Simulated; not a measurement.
Species: the carbon ion C2+. Configuration: [He] 2s1.5 3s0.5 (fractional occupations, a model configuration). Method: scalar-relativistic Kohn-Sham, HCTH/407, spin-unpolarised, spherical densities, point nucleus; computed with a radial shooting solver on a logarithmic mesh with Libxc functionals.

Unscreened Slater integrals over Kohn-Sham orbitals (hartree).

| integral | value |
|---|---|
| F0(3s,3s) | 0.24736 |
| F0(3s,2s) | 0.31990 |
| G0(3s,2s) | 0.023874 |
| F0(3s,1s) | 0.36374 |
| G0(3s,1s) | 0.013470 |
| F0(2s,2s) | 0.67897 |
| F0(2s,1s) | 0.94887 |
| G0(2s,1s) | 0.077091 |
| F0(1s,1s) | 3.5037 |

The calculation behind this took 0.09 s (wall time) on one thread (processor not recorded).
